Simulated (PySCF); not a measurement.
# Polarisability and C₆ of Ra⁶⁴⁺ (radium, charge +64)

[Ar] 3d6, high-spin 5D determinant. All numbers are calculated (PySCF 2.14, no relativity, point nucleus, in an uncontracted even-tempered set (16 s from 19 bohr⁻², ratio 2.5; 10 p from 25 bohr⁻², ratio 2.5; 7 d from 25 bohr⁻², ratio 2.5; 4 f from 93 bohr⁻², ratio 2.7; 3 g from 140 bohr⁻², ratio 2.7)). Coupled (time-dependent) response in atomic units; α is the mean over directions.

```csv
method,mean α (bohr³),"α xx, yy, zz",C₆ (like pair),S(−4)
UHF,0.001658,"0.001531, 0.001531, 0.001913",7.295e-05,5.070e-06
PBE0,0.001656,"0.001532, 0.001532, 0.001905",7.289e-05,5.079e-06
```

S(−4) is the Cauchy moment in α(ω) = α(0) + S(−4) ω² + …

Spin-orbit coupling is absent.

α(iu) at UHF:

```tsv
u (hartree)	α(iu) (bohr³)
0	0.001658
4.00	0.001583
8.00	0.001404
16.0	0.001041
24.0	0.0008166
32.0	0.0006905
40.0	0.0006143
60.0	0.0005099
80.0	0.0004473
120	0.0003558
200	0.0002306
```

For an ion, C₆ is the dispersion term alone; charge-induced terms of lower order in 1/R come first.

The components differ because the open shell of this determinant is not spherical; for a pure term their mean is the scalar polarisability.

A non-relativistic calculation at this Z misses sizeable relativistic shifts. Spin-orbit coupling is strong in this species (close to jj coupling), so the high-spin LS determinant is a model state, not a physical level.
